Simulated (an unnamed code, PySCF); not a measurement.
Energy difference R1 → 3 P1, each structure at its B3LYP-D3(BJ)/def2-TZVP stationary point, reached from a drawn start (curvature not checked).
P1: H2O (SMILES O), charge 0, multiplicity 1.
R1, H6O3 (SMILES O.O.O) (charge 0, multiplicity 1):
```xyz
9

O      1.605    -0.070    -0.042
H      0.991     0.690    -0.090
H      2.197     0.107     0.695
O     -0.736     1.422    -0.121
H     -1.094     0.512    -0.095
H     -1.078     1.823    -0.926
O     -0.868    -1.348    -0.073
H      0.100    -1.222    -0.012
H     -1.118    -1.914     0.663
```

P less R. No zero-point or thermal terms. One arrangement of each flexible species, with no search for the lowest. No counterpoise correction.

Cores are frozen in the correlated methods. CBS(a, b) extrapolates the correlation energy as X⁻³ and adds the Hartree–Fock energy of set b.

The values were computed with the unnamed code; PySCF for the D3/D4 terms. All values are computed, each at the level named.

PBE/def2-TZVPPD gives 16.05 kcal/mol for the reaction energy.

Question: How do the other levels lie against it? Give each less PBE: PBE-D3(BJ)/def2-TZVPPD, r2SCAN/def2-TZVPPD, PBE0/def2-TZVPPD, wB97M-V/def2-TZVPPD, B2PLYP/def2-TZVPPD, MP2/CBS(aug-cc-pVTZ, aug-cc-pVQZ), MP2/CBS(aug-cc-pVTZ, aug-cc-pVQZ) + ΔCCSD(T)/aug-cc-pVTZ.

Answer: PBE-D3(BJ)/def2-TZVPPD 1.36; r2SCAN/def2-TZVPPD 0.79; PBE0/def2-TZVPPD -0.50; wB97M-V/def2-TZVPPD -0.17; B2PLYP/def2-TZVPPD -1.11; MP2/CBS(aug-cc-pVTZ, aug-cc-pVQZ) -0.12; MP2/CBS(aug-cc-pVTZ, aug-cc-pVQZ) + ΔCCSD(T)/aug-cc-pVTZ -0.13 kcal/mol. 2 of 7 lie above PBE; the widest gap is to PBE-D3(BJ)/def2-TZVPPD.
